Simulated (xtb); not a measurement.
H3Ge, charge +1, singlet, geometry from GFN2-xTB (a state made from the parent by changing its charge); GFN0-xTB (xtb 6.7.1).

xtb was given this input:
```
$ xtb mol.xyz --gfn 0 --chrg 1 --ohess --json

# file mol.xyz
4

Ge     0.00000000    -0.00000000     0.00000000
H     -0.88971183    -1.24841201     0.02427913
H     -0.63613082     1.39498595     0.00780546
H      1.52584266    -0.14657395    -0.03208459
```

The log (banner, timings and long lists left out):

```
   ID    Z sym.   atoms
    1   32 Ge     1
    2    1 H      2-4

           -------------------------------------------------
          |                Calculation Setup                |
           -------------------------------------------------

           -------------------------------------------------
          |                 G F N 0 - x T B                 |
           -------------------------------------------------

          ...................................................
          :                      SETUP                      :
          :.................................................:
          :  # basis functions                  16          :
          :  # atomic orbitals                  15          :
          :  # shells                            9          :
          :  # electrons                         6          :
          :  electronic temp.          300.0000000     K    :
          :  accuracy                    1.0000000          :
          :  -> integral cutoff          0.2500000E+02      :
          :  -> integral neglect         0.1000000E-07      :
          ...................................................

         :::::::::::::::::::::::::::::::::::::::::::::::::::::
         ::                     SUMMARY                     ::
         :::::::::::::::::::::::::::::::::::::::::::::::::::::
         :: total energy              -1.961952818961 Eh    ::
         :: gradient norm              0.017110593202 Eh/a0 ::
         :: HOMO-LUMO gap              5.352794350255 eV    ::
         ::.................................................::
         :: H0 energy                 -3.307365406911 Eh    ::
         :: repulsion energy           0.021038848733 Eh    ::
         :: electrostat energy         1.324571039705 Eh    ::
         :: -> Gsolv                   0.000000000000 Eh    ::
         ::    -> Gsasa                0.000000000000 Eh    ::
         ::    -> Gshift               0.000000000000 Eh    ::
         :: dispersion energy         -0.000197300487 Eh    ::
         :: short-range corr.          0.000000000000 Eh    ::
         :: add. restraining           0.000000000000 Eh    ::
         :: total charge               1.000000000000 e     ::
         :::::::::::::::::::::::::::::::::::::::::::::::::::::

      -----------------------------------------------------------
     |                   =====================                   |
     |                        A N C O P T                        |
     |                   =====================                   |
     |               Approximate Normal Coordinate               |
     |                Rational Function Optimizer                |
      -----------------------------------------------------------
      -----------------------------------------------------------
     |                   =====================                   |
     |                        A N C O P T                        |
     |                   =====================                   |
     |               Approximate Normal Coordinate               |
     |                Rational Function Optimizer                |
      -----------------------------------------------------------

          ...................................................
          :                      SETUP                      :
          :.................................................:
          :   optimization level            normal          :
          :   max. optcycles                   200          :
          :   ANC micro-cycles                  20          :
          :   degrees of freedom                 6          :
          :.................................................:
          :   RF solver                   davidson          :
          :   write xtbopt.log                true          :
          :   linear?                        false          :
          :   energy convergence         0.5000000E-05 Eh   :
[...]
 * total energy  :    -1.9619528 Eh     change        0.0000000E+00 Eh
 * total energy  :    -1.9627771 Eh     change       -0.8243183E-03 Eh
 * total energy  :    -1.9627792 Eh     change       -0.2020345E-05 Eh
   *** GEOMETRY OPTIMIZATION CONVERGED AFTER 3 ITERATIONS ***
         :: total energy              -1.962779157623 Eh    ::
[...]
eigval :       -0.00    -0.00     0.00     0.00     0.00     0.00
eigval :      596.72   746.06   746.08  2254.77  2254.79  2296.59
 reduced masses (amu)
   1: 15.78   2: 65.37   3: 61.88   4: 55.22   5: 10.48   6:  3.58   7:  3.87   8:  2.59
   9:  2.59  10:  2.29  11:  2.29  12:  1.01
 IR intensities (km·mol⁻¹)
   1:  2.77   2: 12.06   3: 11.41   4: 10.16   5:  1.77   6:  0.48   7: 30.10   8: 16.67
   9: 16.67  10:278.20  11:278.20  12:  0.00
 Raman intensities (Ä⁴*amu⁻¹)
   1:  0.00   2:  0.00   3:  0.00   4:  0.00   5:  0.00   6:  0.00   7:  0.00   8:  0.00
   9:  0.00  10:  0.00  11:  0.00  12:  0.00
 output can be read by thermo (or use thermo option).
 writing <g98.out> molden fake output.
 recommended (thermochemical) frequency scaling factor: 1.0
           -------------------------------------------------
          |             Thermodynamic Functions             |
           -------------------------------------------------

d3h symmetry found (for desy threshold:  0.10E+00) used in thermo

          ...................................................
          :                      SETUP                      :
          :.................................................:
          :  # frequencies                           6      :
          :  # imaginary freq.                       0      :
          :  linear?                             false      :
          :  only rotor calc.                    false      :
          :  symmetry                              d3h      :
          :  rotational number                       6      :
          :  scaling factor                  1.0000000      :
          :  rotor cutoff                   50.0000000 cm⁻¹ :
          :  imag. cutoff                  -20.0000000 cm⁻¹ :
          :.................................................:

    mode    ω/cm⁻¹     T·S(HO)/kcal·mol⁻¹    T·S(FR)/kcal·mol⁻¹   T·S(vib)
   ------------------------------------------------------------------------
   ------------------------------------------------------------------------

   temp. (K)  partition function   enthalpy   heat capacity  entropy
                                   cal/mol     cal/K/mol   cal/K/mol   J/K/mol
 298.15  VIB   1.12                  221.672      2.539      0.969
         ROT   114.                  888.752      2.981     12.388
         INT   127.                 1110.424      5.520     13.357
         TR   0.637E+27             1481.254      4.968     38.869
         TOT                        2591.6779    10.4879    52.2255   218.5114

       T/K    H(0)-H(T)+PV         H(T)/Eh          T*S/Eh         G(T)/Eh
   ------------------------------------------------------------------------
    298.15    0.413010E-02    0.243944E-01    0.248140E-01   -0.419597E-03
   ------------------------------------------------------------------------

         :::::::::::::::::::::::::::::::::::::::::::::::::::::
         ::                  THERMODYNAMIC                  ::
         :::::::::::::::::::::::::::::::::::::::::::::::::::::
         :: total free energy          -1.963198754858 Eh   ::
         ::.................................................::
         :: total energy               -1.962779157623 Eh   ::
         :: zero point energy           0.020264309798 Eh   ::
         :: G(RRHO) w/o ZPVE           -0.020683907034 Eh   ::
         :: G(RRHO) contrib.           -0.000419597236 Eh   ::
         :::::::::::::::::::::::::::::::::::::::::::::::::::::

optimized geometry written to: xtbopt.xyz

           -------------------------------------------------
          | TOTAL ENERGY               -1.962779157623 Eh   |
          | TOTAL ENTHALPY             -1.938384746123 Eh   |
          | TOTAL FREE ENERGY          -1.963198754858 Eh   |
          | GRADIENT NORM               0.000760745584 Eh/α |
          | HOMO-LUMO GAP               5.383899547137 eV   |
           -------------------------------------------------

normal termination of xtb
```
